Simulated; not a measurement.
Reactions of `OBNCS`.

Program: an electronic-structure code. Geometries: PBE0-D4/def2-TZVP. ΔE: electronic, gas phase. CCSD(T)/CBS is the MP2 limit (def2-TZVPP, def2-QZVPP) plus CCSD(T) − MP2 in def2-TZVPP, frozen cores. This one scheme is used for every species. Functionals use def2-TZVPP. For Ge outer-core shells are correlated without core-valence functions, which leaves a few kJ/mol of doubt a bond. Scalar relativity is left out up to krypton. One conformer a species, not always the lowest. Close contacts that the SMILES don't draw, and that count in the energies: S···B 2.14 Å in `BCSBO`; S···Al 2.54 Å in `[AlH2][O]CS`.

| reaction | r2SCAN-D4 (kJ/mol) | CCSD/CBS(def2) (kJ/mol) | ωB97M-V (kJ/mol) | MP2/CBS(def2) (kJ/mol) | CCSD(T)/CBS(def2) (kJ/mol) |
| --- | --- | --- | --- | --- | --- |
| `OBNCS` + `BCS` → `BCSBO` + `NCS` | 10 | 24 | 20 | 9 | 16 |
| `OBNCS` + `FC([SiH3])Cl` → `OBC(F)Cl` + `[SiH3]NCS` | 46 | 41 | 44 | 43 | 43 |
| `OBNCS` + `[OH][AlH2]` → `[AlH2][O]CS` + `NBO` | -17 | -3 | -8 | -1 | -4 |
| `OBNCS` + `C[SiH2]C` → `C[SiH2]BO` + `CNCS` | 224 | 217 | 224 | 229 | 218 |
| `OBNCS` + CH₃NH₂ → `CNBO` + `NCS` | 0 | -3 | -1 | -1 | -1 |
| `OBNCS` + `BOCF` → `OBOCF` + `BNCS` | -32 | -33 | -32 | -31 | -32 |
| `OBNCS` + CH₃SH → `CSBO` + `NCS` | 48 | 49 | 51 | 46 | 48 |
| `OBNCS` + `[CH3][AlH][GeH3]` → `[CH3][AlH][BH]O` + `SC[NH][GeH3]` | 199 | 188 | 193 | 189 | 187 |
| `OBNCS` + `O[SiH3]` → `[SiH3]OCS` + `NBO` | 14 | 14 | 13 | 19 | 16 |
| `OBNCS` + `[SiH3]O[SiH2][SiH3]` → `OBO[SiH2][SiH3]` + `[SiH3]NCS` | 36 | 36 | 35 | 38 | 36 |

Largest T1 diagnostic: 0.014, for `BCSBO`.

Wall times of runs on species here (5 to 12 atoms): PBE0-D4/def2-TZVPP single point (27 runs), 0.35 to 4.5 s each; wB97M-V/def2-TZVPP single point (27 runs), 1.1 to 16 s each; MP2/def2-QZVPP single point (24 runs), 4.3 to 33 s each; PBE0-D4/def2-TZVP vibrational analysis (23 runs), 7.5 s to 3.9 min each. They ran on 2 to 4 threads of various AMD EPYC, Arm Neoverse and Intel Xeon processors (where recorded). Some hosts were shared, and the program was a development build.
